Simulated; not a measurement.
Isoelectronic series with 66 electrons, all held in the configuration [Xe] 4f10 6s2, which need not be the ground one along the series. Calculated with a radial shooting solver on a logarithmic mesh with Libxc functionals: scalar-relativistic Kohn-Sham, SCAN, spin-unpolarised, spherical densities, finite nucleus; meta-GGA in the generalised Kohn-Sham scheme; Fermi nuclear charge, rms radius of each element as measured or else 0.836 A^(1/3) + 0.57 fm. Total energies (hartree) and mean radii <r> (bohr):

| ion | E (hartree) | 4f | 6s |
|---|---|---|---|
| Dy | -12158.0050 | 0.8797 | 4.098 |
| Cm30+ | -30741.8063 | 0.3078 | 0.9367 |
| Rg45+ | -44545.7194 | 0.2418 | 0.6916 |
| Lv50+ | -50039.1607 | 0.2259 | 0.6325 |

4f drops below 6s between Dy and Cm30+.

Run times: 4 timed runs behind this took 0.39 to 1.6 s of wall time each, on one thread (processor not recorded).
